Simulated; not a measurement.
Consider the formal exchange of groups at the Si–H bond: `Cl[SiH2][O][GeH3]` + `CC1=CC1F` → `F[SiH](Cl)[O][GeH3]` + `CC1=CC1`.

Program: an electronic-structure code. Geometries: PBE0-D4/def2-TZVP. ΔE: electronic, gas phase. CCSD(T)/CBS adds triple-zeta CCSD(T) − MP2 to the extrapolated MP2 energy (def2 sets, frozen cores). DFT in def2-TZVPP. For Ge outer-core shells are correlated without core-valence functions, which leaves a few kJ/mol of doubt a bond. Scalar relativity is left out up to krypton. Each species was taken in one conformer, which may not be the lowest.

`Cl[SiH2][O][GeH3]`:

Z-matrix (Å, degrees):
```
Si
O 1 1.616
Cl 1 2.062 2 110.4
H 1 1.477 2 109.0 3 118.2
H 1 1.481 2 111.6 3 -117.7
Ge 2 1.786 1 134.9 3 41.8
H 6 1.533 2 107.8 1 -77.7
H 6 1.532 2 104.8 1 162.7
H 6 1.536 2 108.2 1 43.2
```

`CC1=CC1F`:

```xyz
10

C    -1.122    0.594    0.776
C     0.003    0.162   -0.062
C     0.772    0.301   -1.105
C     1.026   -0.861   -0.264
F     0.623   -2.115   -0.718
H    -1.882   -0.191    0.807
H    -0.790    0.758    1.804
H    -1.577    1.510    0.399
H     1.041    0.843   -1.997
H     1.906   -1.000    0.361
```

`F[SiH](Cl)[O][GeH3]`:

Z-matrix (Å, degrees):
```
Si
Cl 1 2.045
O 1 1.600 2 110.7
F 1 1.587 2 106.3 3 -120.3
H 1 1.468 2 109.9 3 122.7
Ge 3 1.791 1 136.9 2 -35.4
H 6 1.534 3 108.2 1 -38.3
H 6 1.533 3 107.1 1 82.6
H 6 1.531 3 104.6 1 -158.2
```

`CC1=CC1`:

Cartesian coordinates in Å:
```
C 0.028 0.449 -1.405
C -0.067 -0.138 -0.064
C -0.387 -1.093 0.740
C 0.216 0.118 1.386
H -0.357 -0.228 -2.169
H -0.533 1.387 -1.451
H 1.068 0.692 -1.641
H -0.794 -2.076 0.908
H -0.419 0.806 1.947
H 1.245 0.084 1.749
```

| level | ΔE (kJ/mol) |
| --- | --- |
| ωB97X-V | -192.5 |
| ωB97M-V | -198.6 |
| HF/def2-SVP | -182.4 |
| CCSD/def2-SVP | -187.4 |

**Question.** What does CCSD(T)/CBS give? (An estimate is asked.)

**Answer.** Computed: -206.4 kJ/mol. The listed levels differ from it by 13.9, 7.8, 24.0, 19.0 kJ/mol.

Largest T1 diagnostic among the species: 0.011.

Leaving LDA and LC-ωPBE aside and taking each functional with its dispersion term where it has one, the values, not all of them listed here, spread over 16.9 kJ/mol, from BHLYP-D4 to PBE-D4. From PBE to PBE0 (25 % exact exchange), in def2-TZVPP and without D4, ΔE moves by −6.5 kJ/mol.

CCSD(T)/CBS has its own doubt, a few kJ/mol and more with outer-core shells, so smaller differences from it don't rank the levels.

Wall-clock times of runs on species here (9 to 10 atoms): PBE-D4/def2-TZVPP single point (4 runs), 1.2 to 5 s each; PBE0-D4/def2-TZVPP single point (4 runs), 1.9 to 7.5 s each; CCSD(T)/def2-SVP single point (4 runs), 1.7 to 15 s each; B97M-V/def2-TZVPP single point (4 runs), 4.4 to 16 s each; PBE0-D4/def2-TZVP relaxation (4 runs), 7 s to 5.7 min each; PBE0-D4/def2-TZVP vibrational analysis (4 runs), 58 s to 7.6 min each. They ran on 2 to 4 threads of Arm Neoverse V2 (where recorded). Some hosts were shared with other jobs. The program was a development build.
